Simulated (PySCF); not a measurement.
F7Re (SMILES [F][Re]([F])([F])([F])([F])([F])[F]), singlet, geometry from GFN2-xTB (such geometries of metal compounds can be far from the true shape) (core potentials on Re).

Here is a job for PySCF.
```python
from pyscf import gto, scf, dft

mol = gto.Mole()
mol.atom = '''
    Re    0.00000000    0.00000000    0.00000000
    F     0.26548101    1.80612236   -0.29229660
    F     0.04380752   -0.28931968   -1.74793913
    F    -0.04380752    0.28931968    1.74793913
    F    -1.65749255    0.80027314   -0.17400229
    F     0.86031045   -1.61084100    0.28818856
    F    -1.28986775   -1.31152636    0.18475728
    F     1.82156884    0.31597187   -0.00664695
'''
mol.basis = 'def2-svpd'
mol.ecp = {'Re': 'def2-svpd'}
mol.verbose = 5
mol.build()

mf = dft.RKS(mol)
mf.xc = 'b3lyp'
mf = mf.density_fit(auxbasis='def2-universal-jkfit')
mf.kernel()
```

Q: Predict the dipole moment from DF-B3LYP/def2-SVPD in PySCF.

A: 0.00 D

Q: Predict the number of basis functions from DF-B3LYP/def2-SVPD.

A: 196

Q: Give the nuclear repulsion energy at the level DF-B3LYP/def2-SVPD.

A: 612.8388 Eh

Q: What Mulliken (on the basis functions themselves) charges in atom order does DF-B3LYP/def2-SVPD give?

A: Re1 3.50, F2 -0.50, F3 -0.51, F4 -0.51, F5 -0.50, F6 -0.50, F7 -0.50, F8 -0.50
